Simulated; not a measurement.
Es25+, 74 electrons, occupied as [Kr] 4d10 4f14 5p6 5d6 5f2 (not the ground configuration).

All-electron calculation, Dirac Kohn-Sham, LDA (Slater exchange, Perdew-Wang correlation), spin-unpolarised, spherical densities, point nucleus; open shells fill j = l - 1/2 first. Program: a radial shooting solver on a logarithmic mesh with Libxc functionals.

Energy parts (eV):
| part | energy |
|---|---|
| total | -917604.44 |
| kinetic | 1181779.18 |
| electron-nucleus | -2374060.43 |
| Hartree | 288448.48 |
| exchange-correlation | -13771.66 |

Orbitals (lengths in bohr, moments of r in powers of bohr; <r^-3> diverges for s and p1/2):
orbital  occ.  eigenvalue (eV)       <r^4>  <1/r>      <r^2>  <r^-3>  small-component weight
1s1/2       2        -139543.5   1.305e-07  141.8  0.0002106       -                1.52e-01
2s1/2       2        -27350.68  0.00001702  36.45   0.003065       -                3.64e-02
2p1/2       2        -26449.37   9.518e-06  36.27   0.002076       -                3.65e-02
2p3/2       4        -20895.93  0.00002060  24.82   0.003234   46270                2.98e-02
3s1/2       2        -7544.543   0.0006042  13.12    0.01990       -                1.26e-02
3p1/2       2        -7136.949   0.0005055  12.99    0.01774       -                1.26e-02
3p3/2       4        -5830.991   0.0008842  9.945    0.02377   11870                1.06e-02
3d3/2       4        -5208.536   0.0005478  9.851    0.01765    2130                1.05e-02
3d5/2       6        -4955.754   0.0006391  9.290    0.01923    1565                1.00e-02
4s1/2       2        -2466.522     0.01167  5.646    0.09036       -                4.75e-03
4p1/2       2        -2279.399     0.01163  5.527    0.08922       -                4.65e-03
4p3/2       4        -1922.648     0.01897  4.482     0.1146    3301                3.89e-03
4d3/2       4        -1632.164     0.01880  4.316     0.1112   567.5                3.68e-03
4d5/2       6        -1568.106     0.02135  4.119     0.1187   404.9                3.51e-03
4f5/2       6        -1185.900     0.01924  3.890     0.1062   105.5                3.18e-03
4f7/2       8        -1167.976     0.02039  3.817     0.1096   97.76                3.11e-03
5s1/2       0        -1019.879      0.1631  2.670     0.3452       -                1.79e-03
5p1/2       2        -940.3002      0.1810  2.573     0.3618       -                1.71e-03
5p3/2       4        -835.4537      0.2730  2.199     0.4461   993.4                1.46e-03
5d3/2       4        -715.1569      0.3400  2.049     0.4928   160.4                1.31e-03
5d5/2       2        -697.1737      0.3752  1.981     0.5184   115.1                1.26e-03
5f5/2       2        -551.1856      0.5398  1.759     0.6108   26.36                1.04e-03
5f7/2       0        -546.7241      0.5603  1.738     0.6227   24.58                1.02e-03
6p1/2       0        -510.8620       1.669  1.425      1.120       -                7.87e-04
6p3/2       0        -469.6207       2.299  1.273      1.317   402.4                7.09e-04
6d3/2       0        -414.3066       3.001  1.191      1.497   66.43                6.45e-04
6d5/2       0        -406.8230       3.231  1.162      1.554   48.20                6.29e-04
6f5/2       0        -339.8868       4.846  1.053      1.884   11.76                5.40e-04
6f7/2       0        -337.8744       4.975  1.044      1.910   11.00                5.35e-04

The highest occupied level is 5f5/2 at -551.19 eV. The configuration is held as typed, so some empty levels lie below it. Summed over all electrons, <r^2> = 10.61 bohr^2, which gives a Langevin (diamagnetic) susceptibility term of -8.4 x 10^-6 cm^3/mol.

Time and hardware: the run behind this took 0.16 s of wall time on one thread (processor not recorded).
